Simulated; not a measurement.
Computed with an electronic-structure code on PBE0-D4/def2-TZVP structures; ΔE is electronic, products minus reactants. CCSD(T)/CBS adds triple-zeta CCSD(T) − MP2 to the extrapolated MP2 energy (def2 sets, frozen cores). This one scheme is used for every species. DFT in def2-TZVPP. B3LYP here is the variant with VWN-RPA as its local correlation; programs differ in this. HSE06 is defined as in plane-wave codes. def2 core potentials past Kr. For Mo outer-core shells are correlated without core-valence functions, which leaves a few kJ/mol of doubt a bond. One conformer a species, not always the lowest.

Consider the formal exchange of groups at a Mo–N bond: `[NH2][Mo]([F])(=[S])=[S]` + CH₄ → `[CH3][Mo]([F])(=[S])=[S]` + NH₃.

```
             level  ΔE (kJ/mol)  difference from CCSD(T)/CBS
       LDA (SPW92)         96.9                         14.6
            PBE-D4         92.9                         10.6
         revPBE-D4         93.4                         11.1
           BLYP-D4         97.7                         15.4
         r2SCAN-D4         95.0                         12.7
            B97M-V         94.6                         12.3
           PBE0-D4         88.3                          6.0
          B3LYP-D4         93.9                         11.6
        r2SCANh-D4         92.8                         10.5
        r2SCAN0-D4         89.6                          7.3
          HSE06-D4         88.2                          5.9
          BHLYP-D4         88.8                          6.5
      CAM-B3LYP-D4         93.8                         11.5
           ωB97X-V         88.5                          6.2
           ωB97M-V         85.4                          3.1
            B2PLYP         92.7                         10.4
          PBE-QIDH         86.9                          4.6
               PBE         93.1                         10.8
            revPBE         91.9                          9.6
              BLYP         97.8                         15.5
            r2SCAN         95.1                         12.8
              PBE0         88.6                          6.3
             B3LYP         94.3                         12.0
           r2SCANh         93.0                         10.7
           r2SCAN0         89.8                          7.5
             HSE06         88.6                          6.3
         CAM-B3LYP         94.3                         12.0
           LC-ωPBE         88.7                          6.4
RPA@PBE/def2-TZVPP         84.2                          1.9
      MP2/def2-SVP        106.9                         24.6
     CCSD/def2-SVP         93.4                         11.1
  CCSD(T)/def2-SVP         99.2                         16.9
     HF/def2-TZVPP         81.6                         -0.7
SCS-MP2/def2-TZVPP         88.5                          6.2
   CCSD/def2-TZVPP         79.2                         -3.1
CCSD(T)/def2-TZVPP         83.6                          1.3
     HF/def2-QZVPP         81.6                         -0.7
SCS-MP2/def2-QZVPP         88.0                          5.7
      HF/CBS(def2)         81.6                         -0.7
    CCSD/CBS(def2)         77.9                         -4.4
       CCSD(T)/CBS         82.3                            0
```

Largest T1 diagnostic among the species: 0.025, so the coupled-cluster value is less sure than usual.

From r2SCAN to r2SCAN0 (25 % exact exchange), in def2-TZVPP and without D4, ΔE moves by −5.3 kJ/mol. At CCSD(T), def2-SVP lies +16.9 kJ/mol from the extrapolated value and def2-TZVPP +1.3 kJ/mol.

CCSD(T)/CBS has its own doubt, a few kJ/mol and more with outer-core shells, so smaller differences from it don't rank the levels.

Wall-clock times of runs on species here (4 to 8 atoms): LC-wPBE/def2-TZVPP single point, 0.75 s on 2 threads; PBE-D4/def2-TZVPP single point (4 runs), 0.3 to 3.5 s each on 2 to 4 threads; r2SCAN0-D4/def2-TZVPP single point (4 runs), 0.5 to 8 s each on 2 to 4 threads; CCSD(T)/def2-SVP single point (4 runs), 0.2 to 14 s each on 2 to 4 threads; CCSD(T)/def2-QZVPP single point (2 runs), 4.8 to 10 s each on 2 threads; PBE0-D4/def2-TZVP vibrational analysis (4 runs), 1.7 s to 2.4 min each on 2 to 4 threads. They ran on AMD EPYC 7R13 or Intel Xeon 6975P-C (where recorded). Some hosts were shared, so the times are rough. The program was a development build.
